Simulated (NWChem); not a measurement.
Species: C2HCl2 cation

```xyz
5

Cl     0.2599    -2.0800     0.0000
C     -0.2427    -0.6026     0.0000
C     -0.6789     0.6214     0.0000
Cl     0.3247     1.9804     0.0000
H     -1.7783     0.7561     0.0000
```
Atoms are numbered in this order, from 1.

Program: NWChem. All runs use the structure optimised with PBE0/def2-SVP. Level: PBE0/def2-SVP with SMD (1 M gas to 1 M solution), gas-phase geometry. Reactions with the solvent are ignored.

Q: Among these, which solvent gives the lowest value of “cavity-dispersion-structure term (kcal/mol)”?
(A) dichloromethane
(B) dimethyl sulfoxide
(C) 1,4-dioxane
(D) water

A: A, dichloromethane. Values: dichloromethane -1.2; 1,4-dioxane -0.1; dimethyl sulfoxide 0.8; water 3.1
